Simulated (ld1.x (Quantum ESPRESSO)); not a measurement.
# zinc (Zn) TM: all-electron and pseudo phase curves

```
Element                 : Zn
Generator               : ld1.x (Quantum ESPRESSO) 7.5
Type                    : norm-conserving Troullier–Martins (Kleinman–Bylander form)
Functional              : LDA (PZ)
Relativity              : scalar-relativistic
Frozen core             : [Ar]
Valence charge          : 12
Reference configuration : 3d10 4s2 4p0
Partial waves           : 4p (bound, empty): rc 2.35 bohr; 3d (bound): rc 0.85 bohr; 4s (bound): rc 1.70 bohr
Local potential         : the s channel
Core correction         : none
```

The phase is arctan(r·u′/u) with u = r·R(r), unwrapped; energies in Ry, scanned from -3 to 5 Ry. A pole is an energy at which the radial function vanishes at the test radius. The pseudo phase is shifted by a multiple of π to meet the all-electron one at the reference energy, and phase errors are pseudo minus all-electron; the curves can meet again beyond the range given. Levels narrower than the energy grid can be missing from the lists of poles.

| channel | radius (bohr) | reference energy (Ry) | poles, all-electron | poles, pseudo | unbroken range about the reference energy with phases within 0.05 rad | phase error 1 Ry above the reference energy (rad) |
| --- | --- | --- | --- | --- | --- | --- |
| s | 2.54 | -0.46 | 1.07 | 1.04 | below 2.9 | -0.003 |
| p | 2.54 | -0.09 | 2.17 | 2.16 | the whole range | -0.002 |
| d | 2.54 | -0.77 | -0.69, 4.17 | -0.69 | below 0.6 | +0.022 |

Phases in the s channel:

```csv
E (Ry),all-electron,pseudo
-3.00,1.296,1.296
-2.76,1.278,1.278
-2.52,1.257,1.256
-2.28,1.229,1.229
-2.04,1.194,1.193
-1.80,1.147,1.146
-1.56,1.080,1.078
-1.32,0.976,0.975
-1.08,0.801,0.799
-0.84,0.469,0.468
-0.60,-0.128,-0.128
-0.36,-0.747,-0.747
-0.12,-1.104,-1.105
0.12,-1.292,-1.294
0.36,-1.403,-1.405
0.60,-1.477,-1.480
0.84,-1.530,-1.534
1.08,-1.572,-1.577
1.32,-1.607,-1.613
1.56,-1.638,-1.646
1.80,-1.666,-1.677
2.04,-1.694,-1.708
2.28,-1.723,-1.742
2.52,-1.753,-1.780
2.76,-1.788,-1.825
3.00,-1.828,-1.883
3.24,-1.877,-1.963
3.48,-1.942,-2.085
3.72,-2.032,-2.290
3.96,-2.165,-2.671
4.20,-2.380,-3.286
4.44,-2.739,-3.839
4.68,-3.252,-4.151
4.92,-3.729,-4.321
```

The calculation behind this took 2 s on one thread (processor not recorded).
